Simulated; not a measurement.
`O=C=NB(Cl)Cl` + CH₄ → `CB(Cl)N=C=O` + HCl at 400 K and 1 bar (formal exchange of groups at a B–Cl bond).

Program: an electronic-structure code. Geometries: PBE0-D4/def2-TZVP. ΔE: electronic, gas phase. CCSD(T)/CBS adds triple-zeta CCSD(T) − MP2 to the extrapolated MP2 energy (def2 sets, frozen cores). This one scheme is used for every species. Each species was taken in one conformer, which may not be the lowest.

| species | CCSD(T)/CBS energy (Eh) | H − E (kJ/mol) | S (J/(mol·K)) |
| --- | --- | --- | --- |
| `O=C=NB(Cl)Cl` | -1112.39409 | 82.0 | 372.3 |
| CH₄ | -40.46206 | 131.3 | 197.2 |
| `CB(Cl)N=C=O` | -692.44878 | 178.6 | 394.3 |
| HCl | -460.38127 | 29.6 | 195.4 |

H − E and S are ideal-gas, rigid-rotor, harmonic terms from PBE0-D4/def2-TZVP, for one conformer and one mirror image of each species. 1 Eh = 2625.50 kJ/mol, R = 8.31446 J/(mol·K).

**Question.** By hand: ΔE, ΔH, ΔS and ΔG.

**Answer.** ΔE = (-692.44878) + (-460.38127) − (-1112.39409) − (-40.46206) = 0.02610 Eh = 68.5 kJ/mol. Δ(H − E) = 178.6 + 29.6 − 82.0 − 131.3 = -5.1, so ΔH = 63.4 kJ/mol. ΔS = 394.3 + 195.4 − 372.3 − 197.2 = 20.2 J/(mol·K). ΔG = 63.4 − 400 × (20.2)/1000 = 55.3 kJ/mol.

**Question.** By hand: the equilibrium constant, and the temperature at which ΔG would vanish if ΔH and ΔS stayed fixed.

**Answer.** log₁₀ K = −ΔG/(RT ln 10) = -7.2. ΔG = 0 at ΔH/ΔS = 3139 K, far beyond where these terms or the molecules hold.

ΔH outweighs TΔS. A doubt of 5 kJ/mol in ΔE shifts log₁₀ K by 0.7 here. Other conformers and mirror images would add mixing entropy, several J/(mol·K) or more a flexible species. Modes under 60 cm⁻¹, often nearly free rotors, make the harmonic entropy too high. These are equilibria of isolated gas molecules and say nothing of rates. Largest T1 diagnostic: 0.015 (customary marks: 0.02 for closed shells, 0.045 for open ones).

Wall times of runs on species here (2 to 9 atoms): PBE0-D4/def2-TZVP relaxation (4 runs), 0.65 s to 2.7 min each; PBE0-D4/def2-TZVP vibrational analysis (4 runs), 1.5 s to 2.2 min each. They ran on 2 to 4 threads of Arm Neoverse V1 or Arm Neoverse V2 (where recorded). Some hosts were shared with other jobs. The program was a development build.
